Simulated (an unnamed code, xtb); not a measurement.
## Relative energy of two isomers of C4H5FGeO

Structure a: `Fc1c[c]([GeH3])co1`, a singlet. Structure b: `Fc1occ[c]1[GeH3]`, a singlet. Both are isolated molecules in the gas phase, relaxed with B3LYP/def2-SVP.

Runs give these differences E(b) − E(a): GFN2-xTB −6.48 kJ/mol; HF/STO-3G −2.90 kJ/mol (at GFN2-xTB geometries); r2SCAN-D4/def2-SVP −3.52 kJ/mol (at GFN2-xTB geometries).

Q: Estimate E(b) − E(a) at the level CCSD(T)/def2-SVP + ΔMP2/def2-TZVPP.

A: Too close to call at this level: CCSD(T)/def2-SVP + ΔMP2/def2-TZVPP gives E(b) − E(a) = −2.05 kJ/mol.

The same difference at several levels:

```json
{"level": "GFN2-xTB", "geometry": "GFN2-xTB", "E(b) − E(a) (kJ/mol)": "−6.48", "departure from the last row (kJ/mol)": "−4.43", "job, with rough time for the two": "optimisation"}
{"level": "HF/STO-3G", "geometry": "GFN2-xTB", "E(b) − E(a) (kJ/mol)": "−2.90", "departure from the last row (kJ/mol)": "−0.85", "job, with rough time for the two": "single point, 0.54 s"}
{"level": "r2SCAN-D4/def2-SVP", "geometry": "GFN2-xTB", "E(b) − E(a) (kJ/mol)": "−3.52", "departure from the last row (kJ/mol)": "−1.47", "job, with rough time for the two": "single point, 3.2 s"}
{"level": "B3LYP/def2-SVP", "geometry": "B3LYP/def2-SVP", "E(b) − E(a) (kJ/mol)": "−2.91", "departure from the last row (kJ/mol)": "−0.86", "job, with rough time for the two": "optimisation, 50 s"}
{"level": "HF/def2-SVP", "geometry": "B3LYP/def2-SVP", "E(b) − E(a) (kJ/mol)": "−3.94", "departure from the last row (kJ/mol)": "−1.89", "job, with rough time for the two": "part of the CCSD(T) run"}
{"level": "MP2/def2-SVP", "geometry": "B3LYP/def2-SVP", "E(b) − E(a) (kJ/mol)": "−3.69", "departure from the last row (kJ/mol)": "−1.64", "job, with rough time for the two": "part of the CCSD(T) run"}
{"level": "CCSD(T)/def2-SVP", "geometry": "B3LYP/def2-SVP", "E(b) − E(a) (kJ/mol)": "−3.88", "departure from the last row (kJ/mol)": "−1.83", "job, with rough time for the two": "single point"}
{"level": "CCSD(T)/def2-SVP + ΔMP2/def2-TZVPP", "geometry": "B3LYP/def2-SVP", "E(b) − E(a) (kJ/mol)": "−2.05", "departure from the last row (kJ/mol)": "", "job, with rough time for the two": "single point, 58 s"}
```

As drawn, both hold the same kinds of bond in the same numbers.

The largest departure from CCSD(T)/def2-SVP + ΔMP2/def2-TZVPP is that of GFN2-xTB, 4.43 kJ/mol. A small imaginary or near-zero mode remains, so no thermal terms are given. The last row adds to CCSD(T) the change of the MP2 difference between the two basis sets, here +1.83 kJ/mol.

The correlated steps freeze 15 core orbitals; the filled d shell of Ge is correlated, in a basis made for valence electrons. Run with the unnamed code, xtb 6.7.1; the last row on 2 threads of Intel(R) Xeon(R) 6975P-C (Granite Rapids) on a shared host.
